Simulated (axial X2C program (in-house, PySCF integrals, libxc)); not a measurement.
# Outer orbitals of McCl at 2.769 Å, PBE0

Calculated with an axial X2C code built on PySCF integrals. Spin-free means the one-electron spin-free X2C Hamiltonian; two-component (2c) means X2C with spin–orbit coupling and atomic mean-field two-electron Coulomb and Gaunt terms, so the difference of the two also holds small scalar two-electron terms. Basis: Mc dyall-v2z [12s14p11d7f], Cl dyall-v2z [6s6p1d] (cores contracted in-house); Gaussian nuclei, density fitting, unrestricted open shells. Masses: Mc 290 u (mass number), Cl 34.969 u.

The distance is close to the 2c PBE0 minimum; the highest filled and lowest empty levels are listed.

Spin-free orbitals, state M_S = 1, Λ = 0 (beyond evenly filled blocks: π+α, π-α) (Löwdin shares):

```json
{"symmetry": "σα", "occupied": "yes", "ε (eV)": "-24.73", "atomic character": "98% Mc d"}
{"symmetry": "π+α", "occupied": "yes", "ε (eV)": "-24.60", "atomic character": "100% Mc d"}
{"symmetry": "π-α", "occupied": "yes", "ε (eV)": "-24.60", "atomic character": "100% Mc d"}
{"symmetry": "σβ", "occupied": "yes", "ε (eV)": "-24.57", "atomic character": "97% Mc d"}
{"symmetry": "δ-α", "occupied": "yes", "ε (eV)": "-24.52", "atomic character": "100% Mc d"}
{"symmetry": "δ+α", "occupied": "yes", "ε (eV)": "-24.52", "atomic character": "100% Mc d"}
{"symmetry": "π-β", "occupied": "yes", "ε (eV)": "-24.36", "atomic character": "100% Mc d"}
{"symmetry": "π+β", "occupied": "yes", "ε (eV)": "-24.36", "atomic character": "100% Mc d"}
{"symmetry": "δ-β", "occupied": "yes", "ε (eV)": "-24.13", "atomic character": "100% Mc d"}
{"symmetry": "δ+β", "occupied": "yes", "ε (eV)": "-24.13", "atomic character": "100% Mc d"}
{"symmetry": "σα", "occupied": "yes", "ε (eV)": "-21.82", "atomic character": "60% Mc s, 36% Cl s"}
{"symmetry": "σβ", "occupied": "yes", "ε (eV)": "-21.27", "atomic character": "73% Cl s, 20% Mc s, 4% Mc d"}
{"symmetry": "σα", "occupied": "yes", "ε (eV)": "-20.43", "atomic character": "57% Cl s, 38% Mc s, 3% Mc p"}
{"symmetry": "σβ", "occupied": "yes", "ε (eV)": "-19.59", "atomic character": "77% Mc s, 20% Cl s"}
{"symmetry": "σα", "occupied": "yes", "ε (eV)": "-8.86", "atomic character": "73% Cl p, 24% Mc p"}
{"symmetry": "σβ", "occupied": "yes", "ε (eV)": "-8.83", "atomic character": "79% Cl p, 18% Mc p"}
{"symmetry": "π+α", "occupied": "yes", "ε (eV)": "-8.12", "atomic character": "86% Cl p, 14% Mc p"}
{"symmetry": "π-α", "occupied": "yes", "ε (eV)": "-8.12", "atomic character": "86% Cl p, 14% Mc p"}
{"symmetry": "π+β", "occupied": "yes", "ε (eV)": "-7.85", "atomic character": "95% Cl p, 4% Mc p"}
{"symmetry": "π-β", "occupied": "yes", "ε (eV)": "-7.85", "atomic character": "95% Cl p, 4% Mc p"}
{"symmetry": "π+α", "occupied": "yes", "ε (eV)": "-6.22", "atomic character": "86% Mc p, 14% Cl p"}
{"symmetry": "π-α", "occupied": "yes", "ε (eV)": "-6.22", "atomic character": "86% Mc p, 14% Cl p"}
{"symmetry": "π+β", "occupied": "no", "ε (eV)": "-3.12", "atomic character": "96% Mc p, 4% Cl p"}
{"symmetry": "π-β", "occupied": "no", "ε (eV)": "-3.12", "atomic character": "96% Mc p, 4% Cl p"}
{"symmetry": "σα", "occupied": "no", "ε (eV)": "-2.84", "atomic character": "70% Mc p, 22% Cl p, 4% Mc d"}
{"symmetry": "σβ", "occupied": "no", "ε (eV)": "-2.23", "atomic character": "76% Mc p, 16% Cl p, 4% Mc d"}
```

Spinors with spin–orbit coupling (state Ω = 0):

| ω | occupied | ε (eV) | atomic character | λ mixture |
| --- | --- | --- | --- | --- |
| 3/2 | yes | -25.68 | 100% Mc d | 80% δ, 20% π |
| 1/2 | yes | -25.67 | 100% Mc d | 59% π, 41% σ |
| 1/2 | yes | -20.94 | 79% Mc d, 16% Cl s, 4% Mc s | 67% σ, 33% π |
| 5/2 | yes | -20.74 | 100% Mc d | 100% δ |
| 3/2 | yes | -20.72 | 100% Mc d | 80% π, 20% δ |
| 1/2 | yes | -20.14 | 41% Cl s, 37% Mc s, 20% Mc d | 93% σ, 7% π |
| 1/2 | yes | -18.85 | 57% Mc s, 37% Cl s, 2% Mc p | 100% σ |
| 1/2 | yes | -9.73 | 84% Mc p, 15% Cl p | 56% π, 44% σ |
| 1/2 | yes | -7.06 | 84% Cl p, 14% Mc p | 55% π, 45% σ |
| 3/2 | yes | -6.76 | 94% Cl p, 5% Mc p | 100% π |
| 1/2 | yes | -6.49 | 83% Cl p, 15% Mc p | 67% π, 33% σ |
| 3/2 | no | -2.19 | 95% Mc p, 5% Cl p | 100% π |
| 1/2 | no | -1.22 | 81% Mc p, 12% Cl p, 3% Mc d | 78% σ, 22% π |
| 1/2 | no | 4.36 | 96% Mc p | 62% π, 38% σ |
| 1/2 | no | 7.89 | 59% Mc s, 33% Mc d, 4% Mc p | 90% σ, 10% π |

One partner of each degenerate Kramers or spin pair is listed.

Problem. How does the gap between the highest filled and lowest empty level change from the spin-free to the 2c table?

Solution. From 3.10 to 4.30 eV at PBE0, a change of 1.20 eV.

Mulliken charges and populations of the two-component result (they depend on the basis, above all on diffuse functions):

Mc 0.58 e (s 14.00 p 32.39 d 40.04 f 28.00), Cl -0.58 e (s 5.98 p 11.59 d 0.01).

One determinant describes the state; a PBE0 search over occupations chose it and may have missed a lower one. Other states lie close and PBE0, whose exact exchange favours high spin, may order them wrongly; the determinant shown need not be the ground state. The nearest other spin-free determinant of the search, M_S = 0, Λ = 2, lies 0.72 eV up at the distance of the search. The 2c closed shell (π1/2)² is the Ω = 0⁺ component of the spin-free π² triplet, mixed with the ¹Σ⁺ state; no single spin-free determinant represents it.

Timing: 3 timed runs behind this (inputs of 2 atoms) needed 4.8 to 36 s of wall time each, on one thread of Intel Xeon at 2.3 GHz. The hosts were shared with other jobs, which can slow a run.
